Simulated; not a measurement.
Values are calculated unless marked as measured or tabulated.
Task: Coulomb parameter of the 3d shell of the zinc ion Zn2+ in the model configuration [Ar] 3d9 4p1, as a second difference U = [E(n + 1) + E(n - 1) - 2 E(n)] / (1)^2 with all orbitals relaxed. "Bare": the charge of the atom changes with n. "Screened": the 4p shell takes up the change at fixed total charge, which measures U(3d,3d) + U(4p,4p) - 2 U(3d,4p). Code: a radial shooting solver on a logarithmic mesh with Libxc functionals. Model: scalar-relativistic Kohn-Sham, SCAN, spin-unpolarised, spherical densities, finite nucleus; meta-GGA in the generalised Kohn-Sham scheme; Fermi nuclear charge, rms radius 3.9283 fm. Estimate both.

Result: U(bare) = 19.628 eV, U(screened by 4p) = 6.442 eV, against the Slater integral F0(3d,3d) = 30.569 eV with frozen orbitals.

Cost: 5 timed runs behind this took 0.07 to 0.08 s of wall time each (median 0.08 s), on one thread (processor not recorded).
